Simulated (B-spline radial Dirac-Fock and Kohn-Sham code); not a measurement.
# Neutral tennessine: differential elastic cross section for electrons at 3 keV

Method: relativistic (Dirac) partial waves in the static field of the Dirac-Fock atom with Furness-McCarthy exchange, without polarisation or absorption potentials. Computed with an atomic code on a B-spline grid.

```
θ (°)  dσ/dΩ (a₀²/sr)  Sherman function
    0             364             0.000
    1             331             0.000
    2             255             0.000
    3             174             0.000
    5            71.2             0.000
    7            30.2            -0.001
   10            10.6            -0.004
   15            3.32            -0.012
   20            1.55            -0.004
   25           0.872             0.028
   30           0.549             0.064
   40           0.245             0.023
   50           0.128            -0.196
   60           0.103            -0.135
   70          0.0945             0.168
   80          0.0615             0.409
   90          0.0216             0.332
  100          0.0229            -0.662
  110          0.0697            -0.280
  120           0.101            -0.059
  130          0.0655             0.114
  140         0.00732             0.729
  150          0.0382            -0.270
  160           0.211            -0.110
  170           0.434            -0.045
  180           0.536             0.000
```

Problem. What integrated cross sections go with this distribution?

Solution. The total elastic cross section is 8.41 a₀², the first transport cross section 1.12 a₀² and the second, weighted with (3/2) sin²θ, 1.21 a₀². The mean deflection is ⟨1 − cos θ⟩ = 0.134, and 5.4 % of the collisions scatter beyond 90°.

On this grid of angles the cross section has minima near 90°, 140°.

Phase shifts modulo π (rad) for κ = −1 to −5: -0.672, -0.085, 1.102, -0.692, 0.936.
